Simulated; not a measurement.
Calculated with an electronic-structure code (gas phase, PBE0-D4/def2-TZVP geometries, no zero-point term in ΔE). CCSD(T)/CBS is the MP2 limit (def2-TZVPP, def2-QZVPP) plus CCSD(T) − MP2 in def2-TZVPP, frozen cores. This one scheme is used for every species. DFT in def2-TZVPP. Scalar relativity is left out up to krypton. Each species was taken in one conformer, which may not be the lowest.

Reaction (ligand exchange at a Zn–S bond): `C[S][Zn][OH]` + `O[SiH3]` → `[OH][Zn][O][SiH3]` + CH₃SH

CCSD(T)/CBS gives +0.26 eV.

**Question.** Another level gave +0.35 eV. Which?
A. PBE0-D4/def2-TZVPP
B. ωB97M-V/def2-TZVPP
C. HF/def2-TZVPP
D. ωB97X-V/def2-TZVPP

**Answer.** A. PBE0-D4 0.35, HF/def2-TZVPP 0.17, ωB97M-V 0.28, ωB97X-V 0.23 eV.

Largest T1 diagnostic among the species: 0.016.

CCSD(T)/CBS has its own doubt, a few kJ/mol, so smaller differences from it don't rank the levels.

Wall-clock times of runs on species here: PBE0-D4/def2-TZVP vibrational analysis (3 runs), 7.5 to 68 s each. They ran on 2 to 4 threads of Arm Neoverse V2 or Intel Xeon 6975P-C (where recorded). Some shared hosts; development build.
